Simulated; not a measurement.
The numbers below are computed, except where a source is named.
The tellurium ion Te13+, configuration [Kr] 4d2.5 5p0.5 (fractional occupations, a model configuration). Level of theory: scalar-relativistic Kohn-Sham, PBE, spin-polarised, spherical densities, finite nucleus; open shells are filled with parallel spins first (spin-orbit coupling, left out, can overturn this in heavy ions); Fermi nuclear charge, rms radius 4.7423 fm (a radial shooting solver on a logarithmic mesh with Libxc functionals).

Unscreened Slater integrals over Kohn-Sham orbitals (eV). They are taken over the spin-up orbitals.

integral,value
"F0(5p,5p)",16.524
"F2(5p,5p)",8.8816
"F0(5p,4d)",19.882
"F2(5p,4d)",7.1183
"G1(5p,4d)",2.1064
"G3(5p,4d)",2.1554
"F0(5p,4p)",20.145
"F2(5p,4p)",6.8007
"G0(5p,4p)",1.4601
"G2(5p,4p)",1.9545
"F0(5p,4s)",20.310
"G1(5p,4s)",1.9501
"F0(4d,4d)",30.160
"F2(4d,4d)",15.570
"F4(4d,4d)",10.531
"F0(4d,4p)",31.138
"F2(4d,4p)",16.169
"G1(4d,4p)",20.505
"G3(4d,4p)",12.946
"F0(4d,4s)",31.777
"G2(4d,4s)",15.965
"F0(4p,4p)",32.265
"F2(4p,4p)",17.066
"F0(4p,4s)",32.980
"G1(4p,4s)",22.554
"F0(4s,4s)",33.764

Derived for the open shells (J is the average intra-shell exchange parameter used in DFT+U). 4d: Racah B = F2/49 - 5 F4/441 = 0.1984 eV, C = 35 F4/441 = 0.8358 eV, C/B = 4.21, F4/F2 = 0.676, J = (F2 + F4)/14 = 1.864 eV. 5p: J = F2/5 = 1.776 eV.

Cost: the run behind this took 0.32 s on one thread (processor not recorded).
